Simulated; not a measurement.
`C=CS[Si](Cl)(Cl)Cl` + `CC(C)N` → `CC(C)N[Si](Cl)(Cl)Cl` + `C=CS`  (ligand exchange at the Si–S bond)

Calculated with an electronic-structure code (gas phase, PBE0-D4/def2-TZVP geometries, no zero-point term in ΔE). CCSD(T)/CBS adds triple-zeta CCSD(T) − MP2 to the extrapolated MP2 energy (def2 sets, frozen cores). This one scheme is used for every species. One conformer a species, not always the lowest.

| species | MP2/def2-QZVPP energy (Eh) |
| --- | --- |
| `C=CS[Si](Cl)(Cl)Cl` | -2144.04177 |
| `CC(C)N` | -174.17133 |
| `CC(C)N[Si](Cl)(Cl)Cl` | -1842.05491 |
| `C=CS` | -476.16537 |

(1) Work out ΔE.

Largest T1 diagnostic among the species: 0.012.

## Answers

(1) ΔE = (-1842.05491) + (-476.16537) − (-2144.04177) − (-174.17133) = -0.00718 Eh = -4.5 kcal/mol. CCSD(T)/CBS gives -5.1 kcal/mol.

From PBE to PBE0 (25 % exact exchange), in def2-TZVPP and without D4, ΔE moves by −1.1 kcal/mol. In def2-TZVPP, CCSD(T) changes the Hartree–Fock value by +3.6 kcal/mol (the triples alone add +0.9 kcal/mol) and MP2 changes it by +4.7 kcal/mol.

Wall-clock time of a run on species here: CCSD(T)/def2-QZVPP single point, 5.6 min. It ran on 4 threads of Intel Xeon Platinum 8488C. Shared host; development build.
